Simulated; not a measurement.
`N[SiH2]C(=O)[SeH]`, relaxed with RKS PBE0-D4/def2-TZVP from a PBE-D4/def2-SVP geometry. The force threshold is 0.005 eV/Å; the program also tests the step.

Total charge 0; spin multiplicity 1.

Start:

```xyz
10

N     0.030    1.932    0.421
Si   -0.290    0.425   -0.373
C     0.685   -1.101    0.351
O     1.671   -0.995    1.044
Se    0.016   -2.919   -0.183
H     0.962    2.345    0.321
H    -0.300    2.051    1.383
H     0.150    0.527   -1.807
H    -1.754    0.101   -0.268
H    -1.171   -2.367   -0.890
```

```tsv
step	energy (eV)	largest force (eV/Å)	largest move (Å)
1	-77869.2991	1.186	0.000
2	-77869.3508	0.252	0.037
3	-77869.3552	0.207	0.020
4	-77869.3571	0.077	0.020
5	-77869.3578	0.038	0.008
6	-77869.3579	0.172	0.026
7	-77869.3591	0.074	0.009
8	-77869.3599	0.031	0.043
9	-77869.3606	0.131	0.115
10	-77869.3611	0.100	0.008
11	-77869.3614	0.012	0.033
12	-77869.3618	0.021	0.062
13 (rejected)	-77869.3614	0.140	0.071
14	-77869.3619	0.022	0.035
15	-77869.3620	0.027	0.027
16	-77869.3620	0.020	0.017
17	-77869.3620	0.008	0.015
18	-77869.3620	0.008	0.009
19	-77869.3620	0.004	0.002
```

End:

```xyz
10

N     0.098    1.911    0.375
Si   -0.350    0.404   -0.280
C     0.616   -1.106    0.436
O     1.468   -1.043    1.271
Se    0.110   -2.862   -0.313
H     0.984    2.323    0.132
H    -0.162    2.149    1.319
H    -0.081    0.386   -1.738
H    -1.778    0.129    0.012
H    -0.904   -2.291   -1.213
```

It took 65 s on 4 threads of an Intel Xeon Platinum 8488C on a shared host, with 0.65 GiB of host memory at the peak.
